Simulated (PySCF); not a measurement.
CdI, doublet, at a GFN2-xTB geometry (such geometries of metal compounds can be far from the true shape) (the spin is typed, not shown lowest) (core potentials on Cd, I).

Input for PySCF:
```python
from pyscf import gto, scf, dft

mol = gto.M(
    atom='''
Cd   -0.00000000   -0.00000000   -1.49381317
I     0.00000000    0.00000000    1.35288740
''',
    basis='def2-svp',
    ecp={'Cd': 'def2-svp', 'I': 'def2-svp'},
    spin=1,
    verbose=4,
)

mf = dft.UKS(mol)
mf.xc = 'b97-1'
mf.kernel()
```

**Question.** What does this run give for the <S^2>, number of basis functions?

**Answer.** 
```
Quantity                   Result
-------------------------  ------
<S^2>                       0.753
number of basis functions      57
```

These values belong to the state on which the SCF converged, which isn't shown to be the lowest.
